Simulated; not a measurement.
Results of a calculation; reference values are marked as such.
All-electron atom: La II in [Kr] 4d10 5s2 5p5 5d2 6d1 (not the ground configuration).

Code: a radial shooting solver on a logarithmic mesh with Libxc functionals. Model: Dirac Kohn-Sham, Wu-Cohen GGA, spin-unpolarised, spherical densities, point nucleus; open shells fill j = l - 1/2 first.

Energy parts (eV):
part                      energy
total                 -231174.28
kinetic                247410.96
electron-nucleus      -561881.36
Hartree                 88811.19
exchange-correlation    -5515.06

Orbitals (lengths in bohr, moments of r in powers of bohr; <r^-3> diverges for s and p1/2):
orbital  occ.  eigenvalue (eV)      <r>      <r^2>  <r^-3>  small-component weight
1s1/2       2        -38726.90  0.02507  0.0008538       -                4.44e-02
2s1/2       2        -6171.805   0.1070    0.01356       -                9.61e-03
2p1/2       2        -5822.113  0.08990   0.009960       -                9.65e-03
2p3/2       4        -5408.914  0.09601    0.01123    6683                9.09e-03
3s1/2       2        -1328.775   0.2849    0.09290       -                2.93e-03
3p1/2       2        -1181.232   0.2747    0.08772       -                2.87e-03
3p3/2       4        -1100.723   0.2868    0.09536    1336                2.71e-03
3d3/2       4        -841.9390   0.2578    0.07848   218.0                2.59e-03
3d5/2       6        -824.7146   0.2616    0.08066   198.9                2.55e-03
4s1/2       2        -277.0846   0.6541     0.4829       -                8.97e-04
4p1/2       2        -222.7880   0.6744     0.5174       -                8.32e-04
4p3/2       4        -205.6127   0.7014     0.5594   285.9                7.82e-04
4d3/2       4        -116.5337   0.7614     0.6724   38.51                6.41e-04
4d5/2       6        -113.5500   0.7710     0.6893   34.83                6.28e-04
5s1/2       2         -49.1836    1.544      2.674       -                2.04e-04
5p1/2       2         -34.1992    1.721      3.343       -                1.65e-04
5p3/2       3         -31.5732    1.795      3.636   43.49                1.53e-04
5d3/2       2         -11.8102    2.511      7.293   3.429                7.95e-05
5d5/2       0         -11.5484    2.547      7.503   3.085                7.74e-05
6d3/2       1          -3.5852    7.413      60.79  0.3463                1.05e-05
6d5/2       0          -3.5585    7.456      61.51  0.3203                1.05e-05

The highest occupied level is 6d3/2 at -3.585 eV. The configuration is held as typed, so some empty levels lie below it. Summed over all electrons, <r^2> = 111.0 bohr^2, which gives a Langevin (diamagnetic) susceptibility term of -87.9 x 10^-6 cm^3/mol.

Run time: the run behind this took 0.23 s on one thread (processor not recorded).
